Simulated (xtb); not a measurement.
xtb input (GFN2-xTB) for AsH3 run as a triplet (the ground state of arsine is a closed-shell singlet):

```bash
xtb mol.xyz --gfn 2 --ohess tight --chrg 0 --uhf 2
```
mol.xyz:
```
4

As    -0.02262606    -0.00869688     0.63482077
H     -0.70770396    -0.95213179    -0.19604535
H     -0.47218021     1.12993495    -0.22165816
H      1.23931304    -0.12161719    -0.24972033
```

Output:

```
-----------------------------------------------------------
     |                   =====================                   |
     |                           x T B                           |
     |                   =====================                   |
     |                         S. Grimme                         |
     |          Mulliken Center for Theoretical Chemistry        |
     |                    University of Bonn                     |
      -----------------------------------------------------------

   xtb is free software: you can redistribute it and/or modify it under
   the terms of the GNU Lesser General Public License as published by
   the Free Software Foundation, either version 3 of the License, or
   (at your option) any later version.

   xtb is distributed in the hope that it will be useful,
   but WITHOUT ANY WARRANTY; without even the implied warranty of
   MERCHANTABILITY or FITNESS FOR A PARTICULAR PURPOSE.  See the
   GNU Lesser General Public License for more details.

   Cite this work as:
   * C. Bannwarth, E. Caldeweyher, S. Ehlert, A. Hansen, P. Pracht,
     J. Seibert, S. Spicher, S. Grimme, WIREs Comput. Mol. Sci., 2020, 11,
     e01493. DOI: 10.1002/wcms.1493

   for GFN2-xTB:
   * C. Bannwarth, S. Ehlert and S. Grimme., J. Chem. Theory Comput., 2019,
     15, 1652-1671. DOI: 10.1021/acs.jctc.8b01176
   for GFN1-xTB:
   * S. Grimme, C. Bannwarth, P. Shushkov, J. Chem. Theory Comput., 2017,
     13, 1989-2009. DOI: 10.1021/acs.jctc.7b00118
   for GFN0-xTB:
   * P. Pracht, E. Caldeweyher, S. Ehlert, S. Grimme, ChemRxiv, 2019, preprint.
     DOI: 10.26434/chemrxiv.8326202.v1
   for GFN-FF:
   * S. Spicher and S. Grimme, Angew. Chem. Int. Ed., 2020, 59, 15665-15673.
     DOI: 10.1002/anie.202004239

   for ALPB and GBSA implicit solvation:
   * S. Ehlert, M. Stahn, S. Spicher, S. Grimme, J. Chem. Theory Comput.,
     2021, 17, 4250-4261. DOI: 10.1021/acs.jctc.1c00471

   for ddCOSMO and CPCM-X implicit solvation:
   * M. Stahn, S. Ehlert, S. Grimme, J. Phys. Chem. A,
     2023, XX, XXXX-XXXX. DOI: 10.1021/acs.jpca.3c04382

   for DFT-D4:
   * E. Caldeweyher, C. Bannwarth and S. Grimme, J. Chem. Phys., 2017,
     147, 034112. DOI: 10.1063/1.4993215
   * E. Caldeweyher, S. Ehlert, A. Hansen, H. Neugebauer, S. Spicher,
     C. Bannwarth and S. Grimme, J. Chem. Phys., 2019, 150, 154122.
     DOI: 10.1063/1.5090222
   * E. Caldeweyher, J.-M. Mewes, S. Ehlert and S. Grimme, Phys. Chem. Chem. Phys.
     2020, 22, 8499-8512. DOI: 10.1039/D0CP00502A

   for sTDA-xTB:
   * S. Grimme and C. Bannwarth, J. Chem. Phys., 2016, 145, 054103.
     DOI: 10.1063/1.4959605

   in the mass-spec context:
   * V. Asgeirsson, C. Bauer and S. Grimme, Chem. Sci., 2017, 8, 4879.
[...]
     4   1 H    0.998 --     3 H    0.913
 ---------------------------------------------------------------------------

Topologies differ in total number of bonds
Molecule has the following symmetry elements: (sigma)
It seems to be the Cs point group
Writing topology from bond orders to xtbtopo.mol

molecular dipole:
                 x           y           z       tot (Debye)
 q only:        0.059       0.187      -0.012
   full:        0.044      -0.118      -0.031       0.329
molecular quadrupole (traceless):
                xx          xy          yy          xz          yz          zz
 q only:        0.317      -0.274      -0.477      -0.128       0.079       0.161
  q+dip:        0.889       1.065      -0.444      -0.672      -0.477      -0.444
   full:        0.215       0.819      -0.332       0.047      -0.425       0.117

           -------------------------------------------------
          |                Geometry Summary                 |
           -------------------------------------------------

      molecular mass/u    :       77.9454168
   center of mass at/Å    :       -1.3270669      -0.0771803       0.6115749
  moments of inertia/u·Å² :        0.2251488E+01   0.1723770E+02   0.1948917E+02
rotational constants/cm⁻¹ :        0.7487329E+01   0.9779515E+00   0.8649745E+00

           -------------------------------------------------
          |               Frequency Printout                |
           -------------------------------------------------
 projected vibrational frequencies (cm⁻¹)
eigval :       -0.00    -0.00    -0.00     0.00     0.00     0.00
eigval :      197.75   232.56   438.04   457.69  1874.64  3103.20
 reduced masses (amu)
   1: 13.14   2:  5.20   3: 71.54   4: 74.04   5: 57.17   6:  2.77   7:  1.49   8:  3.36
   9:  1.05  10:  1.08  11:  1.98  12:  1.01
 IR intensities (km·mol⁻¹)
   1:  0.09   2:  1.82   3:  0.11   4:  0.00   5:  0.02   6:  0.19   7:  0.91   8:  0.04
   9:  3.67  10:  4.32  11:876.34  12: 74.43
 Raman intensities (Ä⁴*amu⁻¹)
   1:  0.00   2:  0.00   3:  0.00   4:  0.00   5:  0.00   6:  0.00   7:  0.00   8:  0.00
   9:  0.00  10:  0.00  11:  0.00  12:  0.00
 output can be read by thermo (or use thermo option).
 writing <g98.out> molden fake output.
 recommended (thermochemical) frequency scaling factor: 1.0
           -------------------------------------------------
          |             Thermodynamic Functions             |
           -------------------------------------------------

cs  symmetry found (for desy threshold:  0.10E+00) used in thermo

          ...................................................
          :                      SETUP                      :
          :.................................................:
          :  # frequencies                           6      :
          :  # imaginary freq.                       0      :
          :  linear?                             false      :
          :  only rotor calc.                    false      :
          :  symmetry                               cs      :
          :  rotational number                       1      :
          :  scaling factor                  1.0000000      :
          :  rotor cutoff                   50.0000000 cm⁻¹ :
          :  imag. cutoff                  -20.0000000 cm⁻¹ :
          :.................................................:

    mode    ω/cm⁻¹     T·S(HO)/kcal·mol⁻¹    T·S(FR)/kcal·mol⁻¹   T·S(vib)
   ------------------------------------------------------------------------
       1    197.75    -0.64219 ( 99.59%)    -0.64729 (  0.41%)    -0.64221
       2    232.56    -0.55428 ( 99.79%)    -0.59954 (  0.21%)    -0.55438
   ------------------------------------------------------------------------

   temp. (K)  partition function   enthalpy   heat capacity  entropy
                                   cal/mol     cal/K/mol   cal/K/mol   J/K/mol
 298.15  VIB   3.08                 1009.201      6.380      5.622
         ROT  0.210E+04              888.752      2.981     18.184
         INT  0.647E+04             1897.953      9.360     23.805
         TR   0.666E+27             1481.254      4.968     38.958
         TOT                        3379.2071    14.3285    62.7631   262.6006

       T/K    H(0)-H(T)+PV         H(T)/Eh          T*S/Eh         G(T)/Eh
Note: The following floating-point exceptions are signalling: IEEE_DENORMAL
normal termination of xtb
   ------------------------------------------------------------------------
    298.15    0.538511E-02    0.197464E-01    0.298208E-01   -0.100743E-01
   ------------------------------------------------------------------------

         :::::::::::::::::::::::::::::::::::::::::::::::::::::
         ::                  THERMODYNAMIC                  ::
         :::::::::::::::::::::::::::::::::::::::::::::::::::::
         :: total free energy          -3.778465671165 Eh   ::
         ::.................................................::
         :: total energy               -3.768391337419 Eh   ::
         :: zero point energy           0.014361307486 Eh   ::
         :: G(RRHO) w/o ZPVE           -0.024435641232 Eh   ::
         :: G(RRHO) contrib.           -0.010074333746 Eh   ::
         :::::::::::::::::::::::::::::::::::::::::::::::::::::

optimized geometry written to: xtbopt.xyz

           -------------------------------------------------
          | TOTAL ENERGY               -3.768391337419 Eh   |
          | TOTAL ENTHALPY             -3.748644920571 Eh   |
          | TOTAL FREE ENERGY          -3.778465671165 Eh   |
          | GRADIENT NORM               0.000146509148 Eh/α |
          | HOMO-LUMO GAP               5.341828084339 eV   |
           -------------------------------------------------

------------------------------------------------------------------------
------------------------------------------------------------------------
 total:
 SCF:
 ANC optimizer:
 analytical hessian:
```

On the triplet surface the molecule does not stay intact: two hydrogens pair up and leave the arsenic during the optimisation. The energies, dipole, frequencies and thermochemistry above are those of the resulting triplet AsH···H2 complex, not of pyramidal arsine.
